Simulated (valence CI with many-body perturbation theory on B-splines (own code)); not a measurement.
## E1 line list for Rf⁹⁸⁺

Calculated by configuration interaction combined with many-body perturbation theory (CI+MBPT): four valence electrons over a frozen Dirac-Fock core [He], a basis of 11 s, 11 p, 9 d, 7 f, 5 g, 2 h, 1 i functions for each j, with the one-electron correlation potential Σ1 (screened to all orders), the two-electron term Σ2, the three-electron term Σ3, Breit, model QED; selected single and double excitations, second order for the rest (own B-spline code, finite nucleus).

No measured spectrum was set against this ion. As an estimate, large intervals hold to a few tenths of a per cent, small ones and those within an open d or f shell to about a per cent.

Lines 101 to 150 of 289 in falling wavelength, among levels below 2474.9 Ry, chosen from the strongest by gf and those to the six lowest levels. Wavelengths and rates use the calculated energies. Electric multipoles are in the length gauge, E1 and E2 with the static RPA response of the core. Weak lines are less certain than strong ones. Lines between different terms over intervals too small for the method are left out, as are lines whose strength nearly cancels. The highest levels of a list are the least certain.

Levels are named by their leading jj configuration (3d3/2^4 stands for four electrons in 3d with j = 3/2), which in mixed levels can hold well under half, so a name can repeat and another be missing. Letters in brackets count levels of one name in rising energy.

| λ vac (nm) | Upper | Lower | A (s⁻¹) | log gf | Branch % |
| --- | --- | --- | --- | --- | --- |
| 0.1523 | (2s 2p1/2 2p3/2 3p1/2) J=1 [c] | (2s^2 2p1/2 3p1/2) J=0 | 4.64e+14 | -0.31 | 22.2 |
| 0.1523 | (2s 2p1/2 2p3/2 3s) J=1 [b] | (2s^2 2p1/2 3s) J=0 | 1.44e+14 | -0.82 | 5.8 |
| 0.1523 | (2p1/2^2 2p3/2 3p1/2) J=2 | (2s 2p1/2^2 3p1/2) J=1 | 3.71e+14 | -0.19 | 8.7 |
| 0.1523 | (2s 2p1/2 2p3/2 3s) J=0 | (2s^2 2p1/2 3s) J=1 | 5.48e+14 | -0.72 | 21.7 |
| 0.1521 | (2s 2p1/2 2p3/2^2) J=0 | (2s^2 2p1/2 2p3/2) J=1 | 3.82e+14 | -0.88 | 99.5 |
| 0.1521 | (2s 2p1/2^2 2p3/2) J=1 | (2s^2 2p1/2^2) J=0 | 5.00e+14 | -0.28 | 100.0 |
| 0.1520 | (2s 2p1/2 2p3/2 3s) J=2 [c] | (2s^2 2p1/2 3s) J=1 | 4.58e+14 | -0.10 | 32.8 |
| 0.1519 | (2s 2p1/2 2p3/2 3s) J=1 [c] | (2s^2 2p1/2 3s) J=1 | 1.41e+14 | -0.84 | 11.0 |
| 0.1519 | (2p1/2^2 2p3/2 3s) J=2 | (2s 2p1/2^2 3s) J=1 | 3.65e+14 | -0.20 | 33.1 |
| 0.1519 | (2s 2p1/2 2p3/2 3s) J=1 [c] | (2s^2 2p1/2 3s) J=0 | 3.35e+14 | -0.46 | 26.2 |
| 0.1517 | (2s 2p1/2 2p3/2^2) J=2 [b] | (2s^2 2p1/2 2p3/2) J=2 | 6.92e+14 | 0.08 | 92.1 |
| 0.1517 | (2s 2p1/2 2p3/2^2) J=1 [a] | (2s^2 2p1/2 2p3/2) J=2 | 7.21e+13 | -1.13 | 9.5 |
| 0.1517 | (2s 2p1/2^2 4s) J=0 | (2s 2p1/2^2 3p1/2) J=1 | 9.21e+13 | -1.50 | 9.4 |
| 0.1516 | (2p1/2^2 2p3/2^2) J=0 | (2s 2p1/2^2 2p3/2) J=1 | 7.64e+14 | -0.58 | 99.9 |
| 0.1516 | (2p1/2^2 2p3/2 3s) J=1 | (2s 2p1/2^2 3s) J=1 | 1.35e+14 | -0.86 | 6.4 |
| 0.1516 | (2s 2p1/2 2p3/2^2) J=1 [b] | (2s^2 2p1/2 2p3/2) J=2 | 3.86e+14 | -0.40 | 95.6 |
| 0.1515 | (2s 2p1/2 2p3/2^2) J=2 [b] | (2s^2 2p1/2 2p3/2) J=1 | 5.80e+13 | -1.00 | 7.7 |
| 0.1515 | (2s 2p1/2 2p3/2^2) J=1 [a] | (2s^2 2p1/2 2p3/2) J=1 | 6.81e+14 | -0.15 | 90.0 |
| 0.1514 | (2s 2p1/2 2p3/2^2) J=1 [b] | (2s^2 2p1/2 2p3/2) J=1 | 1.58e+13 | -1.79 | 3.9 |
| 0.1509 | (2p1/2^2 2p3/2^2) J=2 | (2s 2p1/2^2 2p3/2) J=2 | 3.77e+14 | -0.19 | 51.3 |
| 0.1507 | (2s 2p3/2^3) J=1 | (2s^2 2p3/2^2) J=2 | 6.47e+14 | -0.18 | 71.9 |
| 0.1499 | (2p1/2 2p3/2^3) J=2 | (2s 2p1/2 2p3/2^2) J=3 | 1.85e+14 | -0.51 | 16.6 |
| 0.1494 | (2p1/2 2p3/2^3) J=1 | (2s 2p1/2 2p3/2^2) J=2 [a] | 2.25e+14 | -0.65 | 19.9 |
| 0.1493 | (2s 2p1/2^2 4p1/2) J=1 | (2s 2p1/2^2 3s) J=0 | 1.30e+14 | -0.89 | 8.2 |
| 0.1480 | (2s^2 2p1/2 4p1/2) J=1 | (2s^2 2p1/2 3s) J=1 | 2.70e+14 | -0.58 | 48.1 |
| 0.1480 | (2s 2p1/2^2 4p1/2) J=0 | (2s 2p1/2^2 3s) J=1 | 4.46e+14 | -0.83 | 74.5 |
| 0.1480 | (2s^2 2p1/2 4p1/2) J=1 | (2s^2 2p1/2 3s) J=0 | 1.35e+14 | -0.88 | 24.0 |
| 0.1479 | (2s 2p1/2^2 4p1/2) J=1 | (2s 2p1/2^2 3s) J=1 | 2.80e+14 | -0.56 | 17.7 |
| 0.1475 | (2s^2 2p1/2 4p1/2) J=0 | (2s^2 2p1/2 3s) J=1 | 3.99e+14 | -0.89 | 72.5 |
| 0.1299 | (2s^2 2p1/2 3s) J=1 | (2s^2 2p3/2^2) J=2 | 1.64e+09 | -5.91 | 0.0 |
| 0.1214 | (2s 2p1/2^2 3p1/2) J=1 | (2s^2 2p3/2^2) J=2 | 2.90e+08 | -6.72 | 0.0 |
| 0.1030 | (2s^2 2p1/2 3d3/2) J=2 | (2s^2 2p3/2^2) J=2 | 2.00e+10 | -4.80 | 0.0 |
| 0.1027 | (2s^2 2p1/2 3d3/2) J=1 | (2s^2 2p3/2^2) J=2 | 8.74e+03 | -11.38 | 0.0 |
| 0.09961 | (2s 2p1/2^2 3p3/2) J=2 | (2s^2 2p3/2^2) J=2 | 7.13e+05 | -9.28 | 0.0 |
| 0.09949 | (2s 2p1/2^2 3p3/2) J=1 | (2s^2 2p3/2^2) J=2 | 2.06e+09 | -6.04 | 0.0 |
| 0.09886 | (2s^2 2p1/2 3d5/2) J=3 | (2s^2 2p3/2^2) J=2 | 2.52e+08 | -6.59 | 0.0 |
| 0.09885 | (2s^2 2p1/2 3d5/2) J=2 | (2s^2 2p3/2^2) J=2 | 4.15e+09 | -5.52 | 0.0 |
| 0.07950 | (2p1/2 2p3/2^3) J=1 | (2s 2p1/2^2 2p3/2) J=1 | 5.83e+11 | -3.78 | 0.1 |
| 0.07944 | (2p1/2 2p3/2^3) J=2 | (2s 2p1/2^2 2p3/2) J=1 | 4.90e+10 | -4.63 | 0.0 |
| 0.07930 | (2s 2p3/2^3) J=2 | (2s^2 2p1/2 2p3/2) J=2 | 8.28e+10 | -4.41 | 0.0 |
| 0.07923 | (2s 2p3/2^3) J=2 | (2s^2 2p1/2 2p3/2) J=1 | 5.25e+10 | -4.61 | 0.0 |
| 0.07922 | (2s 2p1/2 2p3/2^2) J=1 [a] | (2s^2 2p1/2^2) J=0 | 4.24e+11 | -3.92 | 0.1 |
| 0.07918 | (2s 2p1/2 2p3/2^2) J=1 [b] | (2s^2 2p1/2^2) J=0 | 2.54e+10 | -5.15 | 0.0 |
| 0.07876 | (2p1/2 2p3/2^3) J=1 | (2s 2p1/2^2 2p3/2) J=2 | 8.59e+10 | -4.62 | 0.0 |
| 0.07870 | (2p1/2 2p3/2^3) J=2 | (2s 2p1/2^2 2p3/2) J=2 | 8.35e+10 | -4.41 | 0.0 |
| 0.07856 | (2s 2p3/2^3) J=1 | (2s^2 2p1/2 2p3/2) J=2 | 9.22e+10 | -4.59 | 0.0 |
| 0.07850 | (2s 2p3/2^3) J=1 | (2s^2 2p1/2 2p3/2) J=1 | 5.82e+11 | -3.79 | 0.1 |
| 0.07479 | (2s^2 2p1/2 3p1/2) J=1 | (2s 2p1/2^2 2p3/2) J=1 | 4.58e+11 | -3.94 | 1.9 |
| 0.07435 | (2s^2 2p1/2 3p1/2) J=0 | (2s 2p1/2^2 2p3/2) J=1 | 2.20e+13 | -2.74 | 49.0 |
| 0.07414 | (2s^2 2p1/2 3p1/2) J=1 | (2s 2p1/2^2 2p3/2) J=2 | 7.80e+11 | -3.71 | 3.2 |

Timing: the calculation behind this took 2.7 min of wall time on one thread of Arm Neoverse V1. The host was shared with other jobs, which can slow a run.
